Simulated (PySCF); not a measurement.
Ga(F)(Me)2(OH2) (C2H8FGaO), SMILES O.[CH3][Ga]([CH3])[F] (of its parts, which are bonded in the computed structure), neutral, multiplicity 1.

Coordinates come from a PBE0-D3(BJ)/def2-SVP optimisation.

Level of theory: TDA-PBE/def2-SVPD run with PySCF 2.14.0.

Vertical excitations. Isolated molecule, no solvent.

| state | energy (eV) | λ (nm) | f | main pairs |
|---|---|---|---|---|
| S1 | 5.44 | 228 | 0.038 | HOMO→LUMO 98 % |
| S2 | 6.31 | 196 | 0.078 | HOMO→LUMO+1 97 % |
| S3 | 6.79 | 183 | 0.066 | HOMO−1→LUMO 98 % |
| S4 | 6.92 | 179 | 0.023 | HOMO→LUMO+2 99 % |
| S5 | 7.06 | 176 | 0.014 | HOMO−2→LUMO 92 % |
| S6 | 7.18 | 173 | 0.006 | HOMO−3→LUMO 54 %, HOMO→LUMO+3 45 % |
| S7 | 7.20 | 172 | 0.007 | HOMO→LUMO+3 51 %, HOMO−3→LUMO 43 % |
| S8 | 7.71 | 161 | 0.035 | HOMO−1→LUMO+1 87 % |
| S9 | 7.80 | 159 | 0.009 | HOMO→LUMO+4 88 % |
| S10 | 7.87 | 157 | 0.004 | HOMO−2→LUMO+1 95 % |
| T1 | 5.27 | 235 | 0 | HOMO→LUMO 100 % |
| T2 | 6.03 | 206 | 0 | HOMO→LUMO+1 99 % |
| T3 | 6.60 | 188 | 0 | HOMO−1→LUMO 99 % |
| T4 | 6.75 | 184 | 0 | HOMO→LUMO+2 99 % |
Triplets are in the Tamm–Dancoff approximation.
